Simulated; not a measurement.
Intended: H3Sb, triplet, at a GFN2-xTB geometry (a higher spin typed on purpose: for a closed-shell molecule this is an excited state) (all electrons, no relativity), HF/STO-3G.

The input:
Input:
```yaml
crystal:
  periodic: [false, false, false]
  atoms:
    - {symbol: Sb, position_ang: [-0.03072174, 0.00612194, 0.00294575]}
    - {symbol: H, position_ang: [-0.40271124, -1.90552364, 0.08879553]}
    - {symbol: H, position_ang: [0.34262816, 1.91749643, -0.08303447]}
    - {symbol: H, position_ang: [1.62689170, -0.32419160, -0.15599435]}
basis:
  gaussian:
    orbitals: STO-3G
hamiltonian:
  xc: hf
magnetization: {spin_polarized: true, initial_magnetization: 4}
```

It wrote (shortened):

```
Functional definition: HF
303 factors; integrals over basis functions are off by at most 1.9e-5 eV
mean field evaluation 1: about -170139.6412 eV, gradient 8.4e0 eV
mean field evaluation 2: about -170139.7688 eV, gradient 8.4e0 eV
mean field evaluation 4: about -170141.1247 eV, gradient 8.4e-1 eV
mean field evaluation 8: about -170141.1511 eV, gradient 9.3e-3 eV
mean field evaluation 16: about -170142.4085 eV, gradient 7.1e-3 eV
mean field evaluation 32: about -170141.4906 eV, gradient 8.4e-1 eV
mean field evaluation 64: about -170142.4024 eV, gradient 1.8e-5 eV
mean field -170142.40236305 eV, -6252.6179601798 hartree, gradient 1.8e-5 eV, S^2 6.025390; 3 other end points of the search recorded, 0 dependent functions left out
reference -170142.40236305 eV, -6252.6179601798 hartree; 29, 25 occupied and 1, 5 virtual orbitals, 303 factors
Total energy: -170142.40236305 eV, -6252.6179601798 hartree
```

Find the mistake and give the fix.

4 unpaired electrons were typed, another state of the same parity. The run ends without an error, but with the wrong result: -6252.61796 Eh against -6252.93730 Eh for the correct input (200.4 kcal/mol). Signs: <S^2> 6.03 in place of 2.09. Mend: 2.
```diff
   xc: hf
-magnetization: {spin_polarized: true, initial_magnetization: 4}
+magnetization: {spin_polarized: true, initial_magnetization: 2}
```
